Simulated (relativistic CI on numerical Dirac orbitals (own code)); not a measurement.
**Slater and spin-orbit integrals, Rf47+**

These numbers are calculated, not measured: Dirac-Coulomb-Breit CI, separate exchange-only KLI orbitals for each configuration, model QED (radiative potential, 1s self-energy scaled to tabulated hydrogen-like ionisation energies), unscaled Slater integrals (own radial code, finite nucleus).

Slater integrals F^k, G^k are unscaled and averaged over j, outside the closed core [Ar] 3d10; ζ comes from projecting the Hamiltonian with its Breit term on Σ l·s of the shell.

- 4s2 4p6 4d10 4f11: F^2(4f,4f) = 397770, F^4(4f,4f) = 260110, F^6(4f,4f) = 190480, ζ(4f) = 58966 cm⁻¹; <r>(4f) = 0.2656, <r^2>(4f) = 0.08047 (bohr units).
- 4s2 4p6 4d9 4f12: ζ(4d) = 287360, F^2(4f,4f) = 397250, F^4(4f,4f) = 259740, F^6(4f,4f) = 190210, F^2(4d,4f) = 354100, F^4(4d,4f) = 229770, G^1(4d,4f) = 362670, G^3(4d,4f) = 249670, G^5(4d,4f) = 183280, ζ(4f) = 58623 cm⁻¹; <r>(4d) = 0.2835, <r^2>(4d) = 0.09212, <r>(4f) = 0.2659, <r^2>(4f) = 0.08065 (bohr units).
- 4s2 4p6 4d10 4f10 5s: F^2(4f,4f) = 400160, F^4(4f,4f) = 261760, F^6(4f,4f) = 191730, ζ(4f) = 59769, G^3(4f,5s) = 56119 cm⁻¹; <r>(4f) = 0.2643, <r^2>(4f) = 0.07963, <r>(5s) = 0.466, <r^2>(5s) = 0.2427 (bohr units).

Averages of the first 10 configurations, taken without configuration mixing, which lowers the lowest level and can move excited configurations by several eV; other configurations of the list can lie among them:

```
       Configuration  Parity  States  Average energy above the lowest level (eV)
   4s2 4p6 4d10 4f11     odd     364                                        43.7
    4s2 4p6 4d9 4f12    even     910                                       516.5
4s2 4p6 4d10 4f10 5s    even    2002                                       437.2
    4s2 4p6 4d8 4f13     odd     630                                       993.0
4s2 4p6 4d10 4f9 5s2     odd    2002                                       847.1
   4s2 4p5 4d10 4f12     odd     546                                      1068.0
4s2 4p6 4d10 4f10 5p     odd    6006                                       657.0
4s2 4p6 4d10 4f10 5d    even   10010                                       885.5
   4s2 4p4 4d10 4f13     odd     210                                      2093.4
    4s 4p6 4d10 4f12    even     182                                      1616.3
```

The calculation behind this took 2.9 s on one thread (processor not recorded).
